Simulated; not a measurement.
Reaction (redistribution): `NB[SeH]` + `[SiH3][CH2][GaH][SH]` → `NB[Se][SiH3]` + `[CH3][GaH][SH]`

Computed with an electronic-structure code on PBE0-D4/def2-TZVP structures; ΔE is electronic, products minus reactants. CCSD(T)/CBS is the MP2 limit (def2-TZVPP, def2-QZVPP) plus CCSD(T) − MP2 in def2-TZVPP, frozen cores. Functionals use def2-TZVPP. For Ga, Se outer-core shells are correlated without core-valence functions, which leaves a few kJ/mol of doubt a bond. Scalar relativity is left out up to krypton. One conformer a species, not always the lowest.

`NB[SeH]`:

Cartesian coordinates in Å:
```
N 0.745 -0.926 0.262
B 0.115 0.289 0.021
Se -1.761 0.333 -0.533
H 1.707 -0.976 0.547
H 0.303 -1.825 0.173
H 0.713 1.312 0.149
H -1.823 1.793 -0.619
```

`[SiH3][CH2][GaH][SH]`:

Cartesian coordinates in Å:
```
Si -0.671 1.054 -0.954
C -0.471 -0.730 -0.440
Ga 0.230 -0.934 1.382
S 2.293 -0.269 1.782
H 0.658 1.725 -0.983
H -1.287 1.179 -2.304
H -1.532 1.784 0.017
H 0.230 -1.212 -1.130
H -1.430 -1.250 -0.514
H -0.536 -1.514 2.613
H 2.516 0.168 0.531
```

`NB[Se][SiH3]`:

Cartesian coordinates in Å:
```
N 1.586 0.311 -0.292
B 1.273 -0.884 0.339
Se -0.527 -1.456 0.872
Si -1.770 0.241 0.017
H 2.535 0.543 -0.531
H 0.926 1.036 -0.518
H 2.140 -1.659 0.607
H -1.858 0.166 -1.465
H -1.178 1.562 0.370
H -3.128 0.140 0.602
```

`[CH3][GaH][SH]`:

Cartesian coordinates in Å:
```
C 0.335 0.609 0.935
Ga 0.016 0.167 -0.948
S -0.893 -1.772 -1.484
H 1.390 0.848 1.089
H 0.059 -0.211 1.598
H -0.245 1.493 1.211
H 0.342 1.072 -2.182
H -1.005 -2.205 -0.218
```

Q: Is it downhill or uphill in electronic energy at CCSD(T)/CBS, and by how much? (Estimate.)

A: The calculation gave: Downhill: ΔE = -0.52 eV.

Q: What do these levels give: r2SCAN-D4, PBE0, MP2/def2-TZVPP, SCS-MP2/def2-TZVPP, CCSD(T)/def2-TZVPP, SCS-MP2/def2-QZVPP? (Estimate.)

A: The calculation gave: r2SCAN-D4 -0.54, PBE0 -0.55, MP2/def2-TZVPP -0.52, SCS-MP2/def2-TZVPP -0.51, CCSD(T)/def2-TZVPP -0.49, SCS-MP2/def2-QZVPP -0.52 eV.

Largest T1 diagnostic among the species: 0.013.

Wall times of runs on species here (7 to 11 atoms): PBE0-D4/def2-TZVPP single point (4 runs), 2.6 to 3.9 s each on 2 to 4 threads; r2SCAN-D4/def2-TZVPP single point (4 runs), 4.4 to 6 s each on 2 to 4 threads; PBE0-D4/def2-TZVP relaxation (4 runs), 16 to 29 s each on 2 to 4 threads; MP2/def2-QZVPP single point (4 runs), 18 to 26 s each on 2 to 4 threads; CCSD(T)/def2-TZVPP single point (4 runs), 42 s to 2.6 min each on 2 to 4 threads; PBE0-D4/def2-TZVP vibrational analysis (2 runs), 86 s to 2 min each on 2 threads. They ran on Arm Neoverse V1 or Arm Neoverse V2 (where recorded). Some hosts were shared with other jobs. The program was a development build.
